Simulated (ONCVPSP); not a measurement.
# plutonium: ONCV pseudisation with LDA (Perdew-Wang 92), scalar-relativistic reference atom.

* Element: plutonium (Pu)
* Generator: ONCVPSP 4.0.1
* Type: optimised norm-conserving Vanderbilt (ONCV)
* Functional: LDA (Perdew-Wang 92)
* Relativity: scalar-relativistic
* Frozen core: [Xe] 4f14 5d10
* Valence charge: 16
* Reference configuration: 5f6 6s2 6p6 6d0.5 7s1.5
* Partial waves: 6s+7s: rc 2.50 bohr, ncon 4, nbas 8, qcut 5 1/bohr, 2 projectors; 6p: rc 1.75 bohr, ncon 3, nbas 7, qcut 5.2 1/bohr, 1 projector; 6d: rc 3.35 bohr, ncon 4, nbas 8, qcut 4.9 1/bohr, 1 projector; 5f: rc 1.60 bohr, ncon 4, nbas 8, qcut 12.1 1/bohr, 1 projector
* Local potential: polynomial inside 1.15 bohr (lpopt 1, dvloc0 2 Ha)
* Core correction: none

All-electron outer shells of the reference configuration (LDA (PZ), scalar-relativistic, ld1.x):

| shell | level (eV) | outermost node (bohr) | outermost maximum (bohr) |
| --- | --- | --- | --- |
| 5d | -105.75 | 0.41 | 0.76 |
| 6s | -48.95 | 0.75 | 1.29 |
| 6p | -22.26 | 0.85 | 1.56 |
| 7s | -3.95 | 1.69 | 3.47 |
| 5f | -1.86 | 0.42 | 0.99 |
| 6d | -1.36 | 1.03 | 2.51 |

(1) Estimate the cutoffs (Ha) at which the residual kinetic energy of the hardest occupied pseudo-wave falls to 1 and 0.1 mHa per electron.

(2) What does a ghost test show?

(3) Which valence shell sets the plane-wave cutoff?

Results:

(1) 50 Ha and 57 Ha.

(2) Ghosts flagged at negative energy: s at -55.9 eV, p at -15.6 eV; no localised positive-energy state flagged. A true bound ghost makes a file unfit for plane-wave use.

(3) 5f: 50 Ha for 1 mHa per electron, against 13 Ha for 6p.

Its largest configuration-test error is -2.8 meV (5f6 6s2 6p6 6d0 7s1). 2 of 4 tests not solved or not reliable.

Time and hardware: the ONCVPSP run behind this took 5.5 s of wall time on one thread (processor not recorded).
